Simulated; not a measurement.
`O=C([SiH3])CBr` + `BO` → `BO[SiH3]` + `O=CCBr`  (ligand exchange at the Si–C bond)

Gas-phase electronic energies from the program, PBE0-D4/def2-TZVP geometries. CBS: MP2 limit from def2 TZ/QZ plus the TZ coupled-cluster correction, frozen cores. This one scheme is used for every species. Functionals use def2-TZVPP. For Br outer-core shells are correlated without core-valence functions, which leaves a few kJ/mol of doubt a bond. Scalar relativity is left out up to krypton. Each species was taken in one conformer, which may not be the lowest.

`O=C([SiH3])CBr`:

```xyz
10

O     1.640    0.687   -0.829
C     0.578    0.368   -0.357
Si    0.518   -0.936    1.076
C    -0.700    0.975   -0.894
Br   -1.906   -0.469   -1.365
H     0.637   -2.292    0.488
H     1.689   -0.645    1.937
H    -0.741   -0.820    1.855
H    -1.208    1.562   -0.127
H    -0.507    1.570   -1.784
```

`BO`:

Z-matrix (Å, degrees):
```
B
O 1 1.348
H 1 1.196 2 116.8
H 1 1.202 2 120.7 3 -180.0
H 2 0.961 1 113.5 3 180.0
```

`BO[SiH3]`:

Cartesian coordinates in Å:
```
B 0.491 0.568 -1.371
O -0.247 0.652 -0.248
Si -0.421 -0.362 1.052
H 1.192 -0.392 -1.560
H 0.422 1.468 -2.160
H 0.423 -1.571 0.873
H -1.850 -0.741 1.147
H -0.010 0.378 2.267
```

`O=CCBr`:

Cartesian coordinates in Å:
```
O -0.755 -1.566 -0.753
C -0.617 -0.664 0.022
C 0.338 0.473 -0.208
Br 1.452 0.675 1.365
H -1.193 -0.610 0.968
H -0.202 1.413 -0.327
H 0.977 0.279 -1.066
```

```tsv
species	CAM-B3LYP-D4 energy (Eh)
`O=C([SiH3])CBr`	-3018.20919
`BO`	-101.91099
`BO[SiH3]`	-392.65410
`O=CCBr`	-2727.50498
```

Work out ΔE.

ΔE = (-392.65410) + (-2727.50498) − (-3018.20919) − (-101.91099) = -0.03890 Eh = -102.1 kJ/mol. CCSD(T)/CBS gives -95.8 kJ/mol.

What do rigid-rotor, harmonic-oscillator terms from PBE0-D4/def2-TZVP frequencies (298.15 K, 1 bar) make of the CCSD(T)/CBS value? (Best estimate.)

The program gave: ΔZPE = +0.9 kJ/mol, ΔH = -95.8 kJ/mol, ΔS = 8 J/(mol·K), ΔG = -98.0 kJ/mol.

Largest T1 diagnostic among the species: 0.014.

Leaving LDA and LC-ωPBE aside and taking each functional with its dispersion term where it has one, the values, not all of them listed here, spread over 29.8 kJ/mol, from BHLYP-D4 to revPBE-D4. LDA lies +4.5 kJ/mol from PBE without D4. In def2-TZVPP, CCSD(T) changes the Hartree–Fock value by +31.3 kJ/mol (the triples alone add +5.4 kJ/mol) and MP2 changes it by +28.5 kJ/mol. The D4 term adds +6.7 kJ/mol with B3LYP and +3.7 kJ/mol with PBE0; it sums over pairs of atoms, weighted by their polarisabilities, and B3LYP, whose exchange is more repulsive, gets the larger term.

B3LYP here is the variant with VWN-RPA as its local correlation; programs differ in this.

Wall times of runs on species here (5 to 10 atoms): revPBE-D4/def2-TZVPP single point (4 runs), 0.55 to 2.5 s each; BHLYP-D4/def2-TZVPP single point (4 runs), 0.66 to 4.5 s each; B3LYP-D4/def2-TZVPP single point (4 runs), 0.85 to 6.5 s each; CAM-B3LYP-D4/def2-TZVPP single point (4 runs), 0.75 to 4.9 s each; PBE0-D4/def2-TZVP relaxation (4 runs), 3.9 to 44 s each; PBE0-D4/def2-TZVP vibrational analysis (4 runs), 13 s to 3.3 min each. They ran on 2 to 4 threads of various Arm Neoverse and Intel Xeon processors (where recorded). Some hosts were shared, so the times are rough. The program was a development build.
